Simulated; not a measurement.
Exchange energies: the exact (Fock) value of the Kohn-Sham orbitals and density-functional approximations, as 100 (|E| - |E exact|)/|E exact|, negative where the magnitude is too small. Species: Lu2+ [Xe] 4f14 6s1; P [Ne] 3s2 3p3; Rg [Rn] 5f14 6d10 7s1; In2+ [Kr] 4d10 5s1. All-electron calculation, non-relativistic Kohn-Sham, exchange-only LDA, spin-polarised, spherical densities, point nucleus. Program: a radial shooting solver on a logarithmic mesh with Libxc functionals. Every spin shell is full or empty, so the densities are truly spherical. Functionals are evaluated on that one density, not self-consistently.

functional,Lu2+,P,Rg,In2+
exact (hartree),-281.962,-22.5219,-586.687,-153.215
LDA,-3.81,-8.04,-3.29,-4.89
PBEsol,-1.66,-3.50,-1.59,-2.27
revPBE,-0.02,-0.07,-0.28,-0.28
RPBE,+0.01,+0.09,-0.26,-0.22
PW86,-0.10,+0.58,-0.51,-0.18
OPTX,+1.98,+0.04,+2.25,+1.23
WC,-0.43,-1.58,-0.56,-0.86
TPSS,-0.17,+0.27,-0.52,-0.27
revTPSS,-0.69,-0.40,-0.89,-0.91
MS2,-0.45,+0.15,-0.70,-0.58
Tao-Mo,-0.62,-0.06,-0.84,-0.80
TASK,-1.79,-2.97,-1.62,-2.23
MVS,+0.21,-0.18,0.00,+0.08

Run times: 4 timed runs behind this took 0.1 to 0.29 s of wall time each, on one thread (processor not recorded).
